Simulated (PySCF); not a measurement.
The PySCF input:
```python
from pyscf import gto, scf, dft

mol = gto.M(
    atom='''
H    -0.00000000   -0.00000000   -0.38834947
H     0.00000000    0.00000000    0.38834947
''',
    basis='3-21g',
    verbose=4,
)

mf = dft.RKS(mol)
mf.xc = 'b3lyp'
mf.disp = 'd4'
mf.kernel()
```

Task: What HOMO-LUMO gap does B3LYP-D4/3-21G (PySCF) give?

Result: 14.42 eV

Task: Predict the HOMO energy from B3LYP-D4/3-21G.

Result: -11.50 eV

Task: Predict the total energy from B3LYP-D4/3-21G.

Result: -1.1701 Eh
